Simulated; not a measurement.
S+, configuration [He] 2s2 2p5.5 3s2 3p3 4p0.5 (fractional occupations, a model configuration).

All-electron calculation, non-relativistic Kohn-Sham, TPSS, spin-polarised, spherical densities, point nucleus; open shells are filled with parallel spins first; meta-GGA in the generalised Kohn-Sham scheme. Program: a radial shooting solver on a logarithmic mesh with Libxc functionals.

Energy parts (eV):
total: -10738.186
kinetic: 10725.555
electron-nucleus: -25240.819
Hartree: 4450.874
exchange-correlation: -673.796

Orbitals (lengths in bohr, moments of r in powers of bohr):
| orbital | occ. | eigenvalue (eV) | <r^2> |
|---|---|---|---|
| 1s up | 1 | -2440.114 | 0.01270 |
| 1s down | 1 | -2438.490 | 0.01268 |
| 2s up | 1 | -239.4495 | 0.2669 |
| 2s down | 1 | -237.0571 | 0.2675 |
| 2p up | 3 | -185.5405 | 0.2351 |
| 2p down | 2.5 | -182.7005 | 0.2361 |
| 3s up | 1 | -34.2048 | 2.782 |
| 3s down | 1 | -29.7294 | 2.905 |
| 3p up | 3 | -22.4774 | 3.504 |
| 3p down | 0 | -18.4159 | 3.864 |
| 4p up | 0.5 | -4.9407 | 35.20 |

The highest occupied level is 4p up at -4.941 eV. The configuration is held as typed, so some empty levels lie below it. The electron density at the nucleus is 2681 e/bohr^3. The spin density at the nucleus is 0.2993 e/bohr^3 (1s -0.6511, 2s 0.7436, 3s 0.2068), a Fermi contact field of 15.7 T. The density falls to 0.001 e/bohr^3 at r = 3.69 bohr.

The run behind this took 0.28 s of wall time on one thread of Arm Neoverse N1. The host was shared, so the time is rough.
